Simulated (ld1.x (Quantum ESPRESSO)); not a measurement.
# No (Z = 102): RRKJ pseudisation with PBE, scalar-relativistic reference atom.

The input file (ld1.x (Quantum ESPRESSO) 7.5):

```
&input
   title='No', zed=102., rel=1, dft='PBE', iswitch=3,
   config='[Rn] 5f14 6d0 7s1.5 7p0',
   nld=4, rlderiv=3.75, eminld=-7.0, emaxld=5.0, deld=0.02
 /
 &inputp
   pseudotype=2, tm=.false., rho0=0.005, lloc=1,
   nlcc=.false.,
   file_pseudopw='No.UPF', file_wfcaegen='ae.wfc', file_wfcncgen='nc.wfc', file_beta='beta', file_chi='chi'
 /
4
6S  1  0   2.00   0.00  1.25  1.25  0.0
6D  3  2   0.00   0.00  3.45  3.45  0.0
5F  4  3  14.00   0.00  0.90  0.90  0.0
6P  2  1   6.00   0.00  1.55  1.55  0.0
 &test
   configts(1)='5f14 6s2 6p6 6d0 7s1.5 7p0'
 /
```

Command:

```bash
ld1.x < No.in > No.out
```

The program printed (shortened: banner, matrices, multipoles, cross overlaps and the repeated all-electron block are left out):

```
Program LD1 v.7.5
     --------------------------- All-electron run ----------------------------

     No
     scalar relativistic calculation

     atomic number is102.00
     dft =PBE   lsd =0 sic =0 latt =0  beta=0.20 tr2=1.0E-14
     Exchange-correlation= PBE
                           (   1   4   3   4   0   0   0)
     mesh =1299 r(mesh) =  99.48702 a.u. xmin = -7.00 dx = 0.01250
     1 Ry =  13.60569312 eV, c = 137.03599908

     n l     nl                  e(Ry)          e(Ha)          e(eV)
     1 0     1S 1( 2.00)    -11059.9654     -5529.9827   -150478.4954
     2 0     2S 1( 2.00)     -2154.8444     -1077.4222    -29318.1518
     2 1     2P 1( 6.00)     -1709.3249      -854.6625    -23256.5506
     3 0     3S 1( 2.00)      -561.1732      -280.5866     -7635.1503
     3 1     3P 1( 6.00)      -440.5216      -220.2608     -5993.6020
     4 0     4S 1( 2.00)      -151.1407       -75.5704     -2056.3745
     4 1     4P 1( 6.00)      -111.9869       -55.9935     -1523.6600
     3 2     3D 1(10.00)      -353.5366      -176.7683     -4810.1104
     5 0     5S 1( 2.00)       -35.0717       -17.5358      -477.1742
     5 1     5P 1( 6.00)       -22.4668       -11.2334      -305.6762
     4 2     4D 1(10.00)       -78.8316       -39.4158     -1072.5591
     6 0     6S 1( 2.00)        -4.9522        -2.4761       -67.3779
     5 2     5D 1(10.00)       -11.0138        -5.5069      -149.8502
     4 3     4F 1(14.00)       -45.7352       -22.8676      -622.2586
     6 1     6P 1( 6.00)        -2.1291        -1.0645       -28.9672
     5 3     5F 1(14.00)        -0.6712        -0.3356        -9.1319
     6 2     6D 1( 0.00)        -0.2145        -0.1073        -2.9191
     7 0     7S 1( 1.50)        -0.5038        -0.2519        -6.8548
     7 1     7P 1( 0.00)        -0.2093        -0.1046        -2.8472

     final scf error:  2.8E-15 reached in  35 iterations

     Etot =  -73184.774961 Ry,  -36592.387480 Ha, -995729.589391 eV

     Ekin =   91093.372313 Ry,   45546.686156 Ha, 1239388.469224 eV
     Encl = -189935.280581 Ry,  -94967.640290 Ha,-2584201.140809 eV
     Eh   =   26801.506204 Ry,   13400.753102 Ha,  364653.068650 eV
     Exc  =   -1144.372897 Ry,    -572.186449 Ha,  -15569.986456 eV

     normalization and overlap integrals

     s(1S/1S) =  1.000000  <r> =   0.0116  <r2> =    0.0002  r(max) =   0.0066
     s(2S/2S) =  1.000000  <r> =   0.0486  <r2> =    0.0028  r(max) =   0.0408
     s(2P/2P) =  1.000000  <r> =   0.0469  <r2> =    0.0027  r(max) =   0.0360
     s(3S/3S) =  1.000000  <r> =   0.1258  <r2> =    0.0182  r(max) =   0.1165
     s(3P/3P) =  1.000000  <r> =   0.1329  <r2> =    0.0205  r(max) =   0.1225
     s(4S/4S) =  1.000000  <r> =   0.2698  <r2> =    0.0821  r(max) =   0.2592
     s(4P/4P) =  1.000000  <r> =   0.2959  <r2> =    0.0994  r(max) =   0.2830
     s(3D/3D) =  1.000000  <r> =   0.1216  <r2> =    0.0173  r(max) =   0.1003
     s(5S/5S) =  1.000000  <r> =   0.5447  <r2> =    0.3316  r(max) =   0.5221
     s(5P/5P) =  1.000000  <r> =   0.6213  <r2> =    0.4332  r(max) =   0.5916
     s(4D/4D) =  1.000000  <r> =   0.3057  <r2> =    0.1073  r(max) =   0.2830
     s(6S/6S) =  1.000000  <r> =   1.2035  <r2> =    1.6211  r(max) =   1.0915
     s(5D/5D) =  1.000000  <r> =   0.7161  <r2> =    0.5824  r(max) =   0.6538
     s(4F/4F) =  1.000000  <r> =   0.2945  <r2> =    0.1006  r(max) =   0.2435
     s(6P/6P) =  1.000000  <r> =   1.5635  <r2> =    2.7693  r(max) =   1.3499
     s(5F/5F) =  1.000000  <r> =   1.0569  <r2> =    1.3977  r(max) =   0.7886
     s(6D/6D) =  1.000000  <r> =   3.4947  <r2> =   15.1912  r(max) =   2.3106
     s(7S/7S) =  1.000000  <r> =   3.5669  <r2> =   14.4267  r(max) =   3.0042
     s(7P/7P) =  1.000000  <r> =   5.4272  <r2> =   33.4963  r(max) =   4.5382

     ------------------------ End of All-electron run ------------------------

     --------------------- Generating NC pseudopotential ---------------------

      Generating local pot.: lloc=1, matching radius rcloc =   1.5500

      Wfc   6S  rcut= 1.252  Estimated cut-off energy=       30.55 Ry
      Using 4 Bessel functions for this wfc, rho(0) = 0.005
      This function has    0 nodes for 0 < r <    1.252

      Wfc   6D  rcut= 3.490  Estimated cut-off energy=       19.06 Ry
      This function has    0 nodes for 0 < r <    3.490

      Wfc   5F  rcut= 0.905  Estimated cut-off energy=      358.01 Ry
      This function has    0 nodes for 0 < r <    0.905

     ------------------- End of pseudopotential generation -------------------

     Computing logarithmic derivative in   3.73892

       Warning: n=3, l=1 expected 1 nodes, found 0
       Setting wfc to zero for this iteration
       (This warning will only be printed once per wavefunction)

     Computing logarithmic derivative in   3.73892
     Computing the partial wave expansion
     R is outside the sphere for l=    0 j= 0.00
       no projector for channel:   1
     R is outside the sphere for l=    2 j= 0.00
     R is outside the sphere for l=    3 j= 0.00

     ---------------------- Testing the pseudopotential ----------------------

     No
     scalar relativistic calculation

     atomic number is102.00   valence charge is 24.00
     dft =PBE   lsd =0 sic =0 latt =0  beta=0.20 tr2=1.0E-14
     mesh =1299 r(mesh) =  99.48702 xmin = -7.00 dx = 0.01250

     n l     nl             e AE (Ry)        e PS (Ry)    De AE-PS (Ry)
     4 3     5F   1(14.00)       -0.67118       -0.67118        0.00000
     1 0     6S   1( 2.00)       -4.95219       -4.95219        0.00000
     2 1     6P   1( 6.00)       -2.12905       -2.12907        0.00002
     3 2     6D   1( 0.00)       -0.21455       -0.21455        0.00000
     2 0     7S   1( 1.50)       -0.50382       -0.50687        0.00305
     3 1     7P   1( 0.00)       -0.20927       -0.20927        0.00000

     eps = 1.9E-15  iter = 26

     Etot =  -73184.774961 Ry,  -36592.387480 Ha, -995729.589391 eV
     Etotps =  -404.956665 Ry,    -202.478332 Ha,   -5509.716111 eV

     Ekin =     309.582794 Ry,     154.791397 Ha,    4212.088487 eV
     Encl =    -811.469650 Ry,    -405.734825 Ha,  -11040.607033 eV
     Ehrt =     383.082567 Ry,     191.541283 Ha,    5212.103847 eV
     Ecxc =     -35.988978 Ry,     -17.994489 Ha,    -489.654991 eV
     Epseu=    -250.163398 Ry,    -125.081699 Ha,   -3403.646422 eV

     ---------------------- End of pseudopotential test ----------------------
```

Generation and configuration tests took about 2.2 s on one core of a shared server CPU.
